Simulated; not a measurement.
Species: the radium ion Ra3+. Configuration: [Xe] 4f14 5d9 6s2 6p5 5f1 (not the ground configuration). Calculated with a radial shooting solver on a logarithmic mesh with Libxc functionals: Dirac Kohn-Sham, LDA (Slater exchange, Perdew-Wang correlation), spin-unpolarised, spherical densities, point nucleus; open shells fill j = l - 1/2 first.

Unscreened Slater integrals over Kohn-Sham orbitals (eV). Large and small components are both included. Empty in this configuration: 6d3/2.

integral          value
F0(5f5/2,5f5/2)  14.154
F2(5f5/2,5f5/2)  6.9026
F4(5f5/2,5f5/2)  4.4258
F0(5f5/2,6p3/2)  12.808
F2(5f5/2,6p3/2)  6.1681
G2(5f5/2,6p3/2)  4.7956
G4(5f5/2,6p3/2)  3.4326
F0(5f5/2,6p1/2)  13.677
G2(5f5/2,6p1/2)  5.6433
F0(5f5/2,6s1/2)  14.528
G3(5f5/2,6s1/2)  5.1426
F0(5f5/2,6d3/2)  10.401
F2(5f5/2,6d3/2)  4.2842
G1(5f5/2,6d3/2)  3.3906
G3(5f5/2,6d3/2)  2.4131
F0(6p3/2,6p3/2)  12.082
F2(6p3/2,6p3/2)  6.6415
F0(6p3/2,6p1/2)  12.691
G2(6p3/2,6p1/2)  6.6687
F0(6p3/2,6s1/2)  13.242
G1(6p3/2,6s1/2)  7.9847
F0(6p3/2,6d3/2)  10.103
F2(6p3/2,6d3/2)  5.0790
G1(6p3/2,6d3/2)  5.7781
G3(6p3/2,6d3/2)  3.6538
F0(6p1/2,6p1/2)  13.454
F0(6p1/2,6s1/2)  14.162
G1(6p1/2,6s1/2)  9.6960
F0(6p1/2,6d3/2)  10.392
G1(6p1/2,6d3/2)  4.7414
F0(6s1/2,6s1/2)  15.038
F0(6s1/2,6d3/2)  10.643
G2(6s1/2,6d3/2)  2.8310
F0(6d3/2,6d3/2)  8.9735
F2(6d3/2,6d3/2)  4.8895

Cost: the run behind this took 0.12 s on one thread (processor not recorded).
